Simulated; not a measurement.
Reaction (redistribution): `B[SiH2]O` + `OC(F)O[SiH2]F` → `O[SiH2]OC(O)F` + `B[SiH2]F`

Computed with an electronic-structure code on PBE0-D4/def2-TZVP structures; ΔE is electronic, products minus reactants. CCSD(T)/CBS adds triple-zeta CCSD(T) − MP2 to the extrapolated MP2 energy (def2 sets, frozen cores). One conformer a species, not always the lowest.

`B[SiH2]O`:

Cartesian coordinates in Å:
```
B 0.531 -0.819 -0.975
Si -0.045 0.658 0.252
O -1.355 0.343 1.212
H 0.149 -1.951 -0.886
H 1.341 -0.586 -1.826
H -0.407 1.885 -0.505
H 1.167 0.977 1.075
H -1.382 -0.507 1.654
```

`OC(F)O[SiH2]F`:

Cartesian coordinates in Å:
```
O 1.386 0.433 -1.784
C 1.017 0.063 -0.538
F 1.358 1.039 0.378
O -0.346 -0.122 -0.465
Si -1.256 -0.327 0.888
F -0.714 -1.590 1.693
H 0.779 1.118 -2.090
H 1.573 -0.837 -0.266
H -1.183 0.837 1.791
H -2.614 -0.614 0.393
```

`O[SiH2]OC(O)F`:

Z-matrix (Å, degrees):
```
Si
O 1 1.663
O 1 1.635 2 112.1
H 1 1.474 2 104.4 3 116.2
H 1 1.482 2 109.0 3 -123.4
C 2 1.365 1 124.6 3 44.1
H 3 0.959 1 117.1 2 -78.7
O 6 1.351 2 111.8 1 150.9
F 6 1.400 2 107.7 1 29.9
H 6 1.092 2 112.8 1 -86.6
H 8 0.965 6 108.1 2 -40.9
```

`B[SiH2]F`:

Cartesian coordinates in Å:
```
B -0.079 1.085 -0.516
Si 0.050 -0.718 0.341
F -1.224 -1.656 0.062
H -1.004 1.447 -1.179
H 0.827 1.850 -0.357
H 0.179 -0.571 1.818
H 1.251 -1.437 -0.169
```

| level | ΔE (kJ/mol) |
| --- | --- |
| HF/def2-TZVPP | -5.9 |
| SCS-MP2/def2-TZVPP | -6.6 |

(1) What does CCSD(T)/CBS give? (Estimate.)

Largest T1 diagnostic among the species: 0.012.

Answers

(1) The calculation gave: -7.2 kJ/mol. The listed levels differ from it by 1.3, 0.6 kJ/mol.

CCSD(T)/CBS has its own doubt, a few kJ/mol and more with outer-core shells, so smaller differences from it don't rank the levels.

Wall-clock times of runs on species here (7 to 11 atoms): PBE0-D4/def2-TZVPP single point (4 runs), 1.1 to 3.6 s each on 2 to 4 threads; PBE0-D4/def2-TZVP relaxation (4 runs), 6.5 to 54 s each on 2 to 4 threads; PBE0-D4/def2-TZVP vibrational analysis (2 runs), 31 to 49 s each on 2 threads; CCSD(T)/def2-TZVPP single point (4 runs), 11 s to 5.9 min each on 2 to 4 threads. They ran on various Arm Neoverse and Intel Xeon processors. The hosts were shared, and the program was a development build.
